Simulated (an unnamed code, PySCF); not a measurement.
Pulling on the Ge2–H3 bond in GaGeH5 (SMILES [GaH2][GeH3]) (multiplicity 1 held, fragments rigid). Energies count from the point at 1.541 Å.
Geometry at that point (charge 0, multiplicity 1):
```xyz
7

Ga    -1.23044    -0.07769    -0.29200
Ge     1.15730     0.07023     0.27369
H      1.98202    -1.14288    -0.19966
H      1.78713     1.32897    -0.36154
H      1.35930     0.19977     1.79857
H     -2.21720     1.04515     0.20263
H     -1.80127    -1.26983    -1.14606
```

```csv
level,energy at R = 4.932 Å (kJ/mol),cost
U-HF/LANL2DZ,265.5,-
U-PBE/cc-pVTZ,344.0,-
R-r2SCAN/cc-pVTZ,489.3,×2
R-B3LYP/cc-pVTZ,493.7,×1
U-B3LYP/cc-pVTZ,354.6,-
R-MP2/cc-pVTZ,493.5,-
U-SCS-MP2/cc-pVTZ,355.2,-
R-CCSD/cc-pVTZ,398.7,-
U-CCSD/cc-pVTZ,352.9,-
R-CCSD(T)/cc-pVTZ,297.4,×3
U-CCSD(T)/cc-pVTZ,353.9,-
"SC-NEVPT2 on CASSCF(2,2)/cc-pVTZ",340.4,-
"FIC-NEVPT4(SD) on CASSCF(2,2)/cc-pVTZ",352.0,-
"FIC-MRCISD+Q on CASSCF(2,2)/cc-pVTZ",354.5,-
```

The rows run from 265.5 (U-HF/LANL2DZ) to 493.7 kJ/mol (R-B3LYP/cc-pVTZ). At this distance restricted coupled cluster breaks down: R-CCSD ends too high (398.7 kJ/mol) and the perturbative triples of R-CCSD(T) overshoot and pull it too low (297.4), against 353.9 from U-CCSD(T) and 354.5 from FIC-MRCISD+Q, so both values are failures of the method on a closed-shell reference and not the bond's true energy.

Restricted levels (R-, RO-) in cc, def2 and unpolarised 6-31G sets keep to the state of the molecule at rest. U- levels take the lowest unrestricted solution at each point, which mixes spins at long bonds. Active spaces are followed from a long bond inwards. Levels need not reach the same state.

Frozen-core correlation. Filled d and f shells under p-block atoms count as core. Rows in LANL2DZ carry no dispersion term and start afresh at each structure. LANL2DZ brings its own core potentials from Na on.

Doubts at one or more of the structures used: a spin-contaminated determinant (U-HF/LANL2DZ, U-PBE/cc-pVTZ, U-B3LYP/cc-pVTZ, U-SCS-MP2/cc-pVTZ, U-CCSD/cc-pVTZ, U-CCSD(T)/cc-pVTZ); a restricted determinant that unrestricted orbitals would lower (R-r2SCAN/cc-pVTZ, R-B3LYP/cc-pVTZ, R-MP2/cc-pVTZ, R-CCSD/cc-pVTZ, R-CCSD(T)/cc-pVTZ); other coupled-cluster roots lie near (R-CCSD/cc-pVTZ, R-CCSD(T)/cc-pVTZ); T1 above 0.05 (R-CCSD/cc-pVTZ, R-CCSD(T)/cc-pVTZ).

Programs: unnamed code; PySCF for LANL2DZ rows. Values without a source in brackets are computed.

Costs are rough ratios of core time to R-PBE/cc-pVTZ (about 10 s over the structures, on one shared machine); a dash marks a level with no comparable run of its own.
